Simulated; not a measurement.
Isolated molecules relaxed with PBE0-D4/def2-TZVP; ΔE leaves out vibrations. CBS: MP2 limit from def2 TZ/QZ plus the TZ coupled-cluster correction, frozen cores. This one scheme is used for every species, atoms too. DFT in def2-TZVPP. Open shells (•) are unrestricted, without spin–orbit coupling. Spin–orbit coupling would lower the free atoms: a little for C, Cl, F, Si.

Reaction (atomization): `F[SiH2]C#C[SiH2]Cl` → 2 C• + Cl• + F• + 4 H• + 2 Si•

**Question.** What is ΔE at CCSD(T)/CBS? (An estimate is asked.)

**Answer.** Computed: +916.7 kcal/mol.

**Question.** What do these levels give: revPBE-D4, r2SCAN0-D4, BHLYP-D4, MP2/def2-TZVPP, SCS-MP2/def2-TZVPP, CCSD/CBS(def2)? (An estimate is asked.)

**Answer.** The program gave: revPBE-D4 902.6, r2SCAN0-D4 900.5, BHLYP-D4 886.8, MP2/def2-TZVPP 915.5, SCS-MP2/def2-TZVPP 907.2, CCSD/CBS(def2) 901.3 kcal/mol.

Largest T1 diagnostic among the species: 0.012.

From PBE to PBE0 (25 % exact exchange), in def2-TZVPP and without D4, ΔE moves by −14.1 kcal/mol: exact exchange takes away binding that semilocal exchange gives to molecules. At CCSD(T), def2-SVP lies −65.0 kcal/mol from the extrapolated value and def2-TZVPP −26.9 kcal/mol: correlation converges slowly with the basis, and small sets miss more of it in the bonded molecule than in its fragments.

For atomizations the MP2-based limit and the directly extrapolated one differ by several kJ/mol either way, and by 10 to 25 for some Ge, Se and Sn compounds, so smaller differences from it don't rank the levels.

Wall times of runs on species here (10 atoms): revPBE-D4/def2-TZVPP single point, 2.8 s; PBE0-D4/def2-TZVPP single point, 5.5 s; BHLYP-D4/def2-TZVPP single point, 6 s; CCSD(T)/def2-SVP single point, 7.5 s; PBE0-D4/def2-TZVP relaxation, 31 s; PBE0-D4/def2-TZVP vibrational analysis, 4 min. They ran on 4 threads of Intel Xeon Platinum 8259CL. The hosts were shared, and the program was a development build.
